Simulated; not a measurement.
C6H9Br3MnN3⁻ (relaxed from a model of mer-[MnBr3(NCMe)3]-, whose bonding it doesn't keep). The state is a doublet with charge -1. Geometry PBE-D4/def2-SVP; atoms count from 1.

```
atom   x (Å)   y (Å)   z (Å)
 Mn1   1.456   0.847   1.108
 Br2   1.041   0.384  -1.235
 Br3   0.846  -1.308   2.024
 Br4   0.073   2.208   2.523
  N5   0.009  -5.301  -2.288
  C6  -0.240  -4.305  -1.721
  C7  -0.550  -3.068  -1.021
  H8  -0.093  -2.193  -1.529
  H9  -0.138  -3.071   0.010
 H10  -1.647  -2.914  -0.968
 N11   3.194   1.636   1.187
 C12   2.441   2.410   0.576
 C13   2.351   3.707  -0.116
 H14   1.584   4.323   0.395
 H15   1.996   3.529  -1.152
 H16   3.321   4.247  -0.135
 N17  -4.032  -1.536  -0.480
 C18  -3.266  -0.787   0.000
 C19  -2.295   0.119   0.588
 H20  -1.578   0.477  -0.181
 H21  -1.687  -0.398   1.361
 H22  -2.787   0.995   1.054
```

Single mean-field runs in def2-TZVP are fitted with def2-universal-jkfit. The charge -1 doublet is spin-contaminated (final ⟨S²⟩ up to 1.83, 0.75 for a pure state). In the doublet geometry the species has come apart into loosely held pieces. The name describes the sextet; other states may take another shape. At PBE0-D4/def2-TZVP a sextet of charge -1 lies 3.20 eV below the doublet, each at its own geometry.

**Question.** Estimate the Mulliken populations from the PBE0/def2-TZVP orbitals of the program.

**Answer.** 
```tsv
atom	charge (e)	spin (α − β)	d electrons
Mn1	0.58	1.31	5.37
Br2	-0.49	-0.05	–
Br3	-0.50	-0.03	–
Br4	-0.48	-0.05	–
N5	-0.09	0.00	–
C6	-0.19	0.00	–
C7	-0.25	0.00	–
H8	0.16	0.00	–
H9	0.16	0.00	–
H10	0.16	0.00	–
N11	-0.17	-0.08	–
C12	0.09	-0.07	–
C13	-0.42	-0.01	–
H14	0.16	0.00	–
H15	0.16	0.00	–
H16	0.13	-0.01	–
N17	-0.09	0.00	–
C18	-0.17	0.00	–
C19	-0.28	0.00	–
H20	0.17	0.00	–
H21	0.18	0.00	–
H22	0.15	0.00	–
```
Mulliken values depend strongly on the basis.

**Question.** Where does the spin sit?

**Answer.** Summed by element: Mn 1.31, Br -0.14, N -0.08, C -0.08, H -0.01, of 1 unpaired in all. Largest on single atoms: Mn1 1.31, N11 -0.08, C12 -0.07.

**Question.** And the Mayer bond orders between heavy atoms (over 0.3)?

**Answer.** Mn1–Br2 0.79 (2.42 Å); Mn1–Br3 0.75 (2.42 Å); Mn1–Br4 0.84 (2.40 Å); Mn1–N11 0.81 (1.91 Å); Mn1–C12 0.69 (1.92 Å); N5–C6 3.10 (1.17 Å); C6–C7 1.03 (1.45 Å); N11–C12 2.05 (1.24 Å); C12–C13 0.97 (1.47 Å); N17–C18 3.07 (1.17 Å); C18–C19 1.00 (1.45 Å).
